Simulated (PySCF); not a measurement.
C₆ coefficients of unlike pairs at PBE

Calculated with PySCF 2.14 from the dipole response of each species, C₆(A,B) = (3/π) ∫ α_A(iu) α_B(iu) du, in atomic units, from isotropic polarisabilities. For ions this is the dispersion term alone; charge-induced terms of lower order in 1/R come first.

```
species                configuration                             basis     relativity  α (bohr³)  C₆ (like pair)
     Mg                [Ne] 3s2 (1S)        aug-cc-pV5Z (8s7p5d4f3g2h)           none      74.07           659.6
     Ni            [Ar] 3d8 4s2 (3F)       aug-cc-pVTZ-DK (8s7p5d3f2g)  spin-free X2C      46.42           365.5
    C²⁺                [He] 2s2 (1S)          aug-cc-pVQZ (6s5p4d3f2g)           none      4.223           6.504
    Rn⁺  [Xe] 4f14 5d10 6s2 6p5 (2P)  aug-cc-pwCVTZ-DK3 (11s10p8d5f1g)  spin-free X2C      22.56           230.8
```

(1) Estimate C₆ for Ni with Mg.

No spin-orbit coupling is included.

The other pairs:

```
    pair     C₆
 C²⁺, Mg  56.83
 Rn⁺, Ni  265.3
 C²⁺, Ni  46.24
 Rn⁺, Mg  318.5
Rn⁺, C²⁺  38.44
```

Answers

(1) The integral gives 481.1. The combination rule 2 C_A C_B / (C_A α_B/α_A + C_B α_A/α_B) gives 483.8 and the geometric mean 491.0.
